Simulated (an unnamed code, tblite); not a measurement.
Spin states of Ta(NSiMe3)(OH)3 (C₃H₁₂NO₃SiTa), each relaxed with PBE0-D4/def2-SVP in the unnamed code. Electronic energies in the gas phase.

In the def2 sets Ta takes a core potential; there is no spin–orbit coupling. The xTB rows come from tblite. Correlated methods freeze 12 core orbitals; core or outer-core shells of Ta are correlated, in sets that lack core-valence functions.

Singlet geometry (C3 within 0.1 Å):

| atom | x (Å) | y (Å) | z (Å) |
| --- | --- | --- | --- |
| Ta1 | 0.0826 | 2.3815 | 0.9341 |
| N2 | 0.0375 | 0.7225 | 0.2856 |
| Si3 | -0.0262 | -0.8973 | -0.3510 |
| C4 | -0.6853 | -0.8398 | -2.1121 |
| C5 | -1.1686 | -1.9356 | 0.7242 |
| C6 | 1.7042 | -1.6351 | -0.3413 |
| H7 | -0.0424 | -0.2116 | -2.7487 |
| H8 | -0.7271 | -1.8463 | -2.5590 |
| H9 | -1.7019 | -0.4163 | -2.1368 |
| H10 | -1.2543 | -2.9658 | 0.3421 |
| H11 | -0.7934 | -1.9885 | 1.7585 |
| H12 | -2.1794 | -1.4989 | 0.7537 |
| H13 | 2.3868 | -1.0443 | -0.9725 |
| H14 | 2.1166 | -1.6498 | 0.6800 |
| H15 | 1.7014 | -2.6694 | -0.7218 |
| O16 | -1.3246 | 3.3928 | 0.1266 |
| H17 | -2.0082 | 3.1948 | -0.5170 |
| O18 | 1.7791 | 3.1574 | 0.5157 |
| H19 | 2.5609 | 2.8502 | 0.0519 |
| O20 | -0.1616 | 2.3051 | 2.8287 |
| H21 | -0.2961 | 1.5943 | 3.4590 |

Triplet geometry:

```xyz
21

Ta   -1.207    2.119    0.839
N    -0.464    0.283    0.664
Si    0.474   -0.912   -0.207
C     1.941   -0.116   -1.076
C    -0.727   -1.638   -1.463
C     1.075   -2.236    0.983
H     2.606    0.377   -0.351
H     2.536   -0.864   -1.626
H     1.599    0.646   -1.794
H    -0.218   -2.403   -2.072
H    -1.585   -2.111   -0.961
H    -1.111   -0.858   -2.137
H     1.740   -1.804    1.747
H     0.227   -2.710    1.501
H     1.638   -3.020    0.451
O    -1.144    3.857    0.045
H    -0.755    4.362   -0.670
O    -0.116    2.443    2.375
H    -0.045    2.123    3.277
O    -2.872    1.522    0.112
H    -3.591    0.940    0.364
```

Only these spin states were relaxed.

```json
{"level": "PBE-D4/def2-TZVP", "triplet − singlet (kcal/mol)": "77.7", "lowest of these": "singlet", "remarks": "–"}
{"level": "r2SCAN-D4/def2-TZVP", "triplet − singlet (kcal/mol)": "74.4", "lowest of these": "singlet", "remarks": "–"}
{"level": "CAM-B3LYP-D4/def2-TZVP", "triplet − singlet (kcal/mol)": "76.4", "lowest of these": "singlet", "remarks": "–"}
{"level": "PBE-QIDH/def2-TZVP", "triplet − singlet (kcal/mol)": "83.4", "lowest of these": "singlet", "remarks": "test for broken spin undecided (singlet)"}
```

(1) Estimate the rows for GFN1-xTB, GFN2-xTB, PBE0-D4/def2-TZVP.

(2) How do the metal–ligand distances follow the spin state?

Results:

(1) 
```
            level  triplet − singlet (kcal/mol)  lowest of these
         GFN1-xTB                          69.2          singlet
         GFN2-xTB                          47.1          singlet
PBE0-D4/def2-TZVP                          76.8          singlet
```

The xTB methods have no spin-polarisation term.

(2) 
```json
{"state": "singlet", "donor atoms": "4", "mean metal–ligand distance (Å)": "1.879", "range (Å)": "1.78–1.91", "Mulliken spin on the metal (PBE0)": "0"}
{"state": "triplet", "donor atoms": "4", "mean metal–ligand distance (Å)": "1.931", "range (Å)": "1.91–1.99", "Mulliken spin on the metal (PBE0)": "1.01"}
```

⟨S²⟩ at PBE0-D4/def2-TZVP: singlet 0.00 (pure 0.00), triplet 2.01 (pure 2.00).

Time and hardware: timed runs behind this (inputs of 21 atoms), wall time on Arm Neoverse V1. Among them: PBE-D4/def2-TZVP single point in the unnamed code (2 runs), 9.1 to 15 s each on 4 threads; r2SCAN-D4/def2-TZVP single point in the unnamed code (2 runs), 15 to 34 s each on 4 threads; PBE0-D4/def2-TZVP single point in the unnamed code (2 runs), 15 to 49 s each on 4 threads; CAM-B3LYP-D4/def2-TZVP single point in the unnamed code (2 runs), 15 s to 2.1 min each on 4 threads; PBE0-D4/def2-SVP relaxation in the unnamed code (2 runs), 50 s to 8.9 min each on 4 threads. The hosts were shared, so the times are rough. The unnamed code was a development build.
